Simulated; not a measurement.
All-electron atom: Li III in 1s0.5 2p0.5 (fractional occupations, a model configuration). Calculated with a radial shooting solver on a logarithmic mesh with Libxc functionals: scalar-relativistic Kohn-Sham, LDA (Slater exchange, Perdew-Wang correlation), spin-polarised, spherical densities, finite nucleus; open shells are filled with parallel spins first; Fermi nuclear charge, rms radius 2.444 fm.

Unscreened Slater integrals over Kohn-Sham orbitals (hartree). They are taken over the spin-up orbitals.

F0(2p,2p): 0.50136
F2(2p,2p): 0.24072
F0(2p,1s): 0.67735
G1(2p,1s): 0.12503
F0(1s,1s): 1.8942

Derived for the open shells (J is the average intra-shell exchange parameter used in DFT+U). 2p: J = F2/5 = 0.04814 hartree.

The run behind this took 0.04 s (wall time) on one thread (processor not recorded).
